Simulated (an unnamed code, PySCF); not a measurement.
Barrier from R1 to the saddle point P1, each structure at its B3LYP-D3(BJ)/def2-TZVP stationary point, reached from a drawn start; harmonic modes at that level show the others as minima.
R1, F2H2 (SMILES F.F) (charge 0, multiplicity 1):
```csv
atom,x (Å),y (Å),z (Å)
F,0.0000,-0.2404,-1.6530
H,0.0000,-0.3653,-0.7296
F,0.0000,-0.1427,1.0619
H,0.0000,0.7484,1.3204
```
P1, F2H2, a first-order saddle point (one imaginary mode, 200i cm⁻¹) (charge 0, multiplicity 1):
```xyz
4

F     -0.75040    -1.09571     0.00001
F      0.75040     1.09571     0.00001
H     -1.02545    -0.20810    -0.00001
H      1.02545     0.20810    -0.00001
```

P less R. No zero-point or thermal terms. One arrangement of each flexible species, with no search for the lowest. No counterpoise correction. No path was followed down from the saddle.

Correlated levels freeze the cores.

The values were computed with the unnamed code with Gaussian orbitals; PySCF for the D3/D4 terms. All values are computed, each at the level named.

PBE/def2-TZVPPD gives 4.8 kJ/mol for the barrier height.

### Question
Where do these levels fall relative to PBE: PBE-D3(BJ)/def2-TZVPPD, r2SCAN/def2-TZVPPD, B3LYP/def2-TZVPPD, wB97M-V/def2-TZVPPD, B2PLYP/def2-TZVPPD, MP2/aug-cc-pVQZ, CCSD(T)/aug-cc-pVQZ.

### Answer
PBE-D3(BJ)/def2-TZVPPD -0.1; r2SCAN/def2-TZVPPD -1.4; B3LYP/def2-TZVPPD 0.4; wB97M-V/def2-TZVPPD -0.8; B2PLYP/def2-TZVPPD 0.2; MP2/aug-cc-pVQZ 0.0; CCSD(T)/aug-cc-pVQZ -0.3 kJ/mol. 3 of 7 lie above PBE; the widest gap is to r2SCAN/def2-TZVPPD.
